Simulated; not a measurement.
(1) Predict a relaxed structure of Ga(TeMe2)F3 (C2H6F3GaTe), charge 0, singlet, at PBE-D4/def2-SVP.

## Answers

(1) 
```xyz
13

Ga   -1.818    0.585   -0.640
Te    0.781    1.191   -0.109
C     1.372   -0.605   -1.175
C     0.497    0.162    1.782
H     0.573   -1.344   -0.979
H     2.360   -0.936   -0.810
H     1.416   -0.351   -2.250
H    -0.130   -0.718    1.551
H     1.480   -0.109    2.204
H    -0.045    0.857    2.449
F    -2.116    0.915   -2.355
F    -2.728    1.514    0.568
F    -1.642   -1.160   -0.235
```
 This is one stationary point.

In the def2 sets Te takes a core potential; there is no spin–orbit coupling.

Run time: the PBE-D4/def2-SVP relaxation behind this (13 atoms in its input) needed 12 s on 4 threads of Arm Neoverse V1. The host was shared with other jobs. The program was a development build.
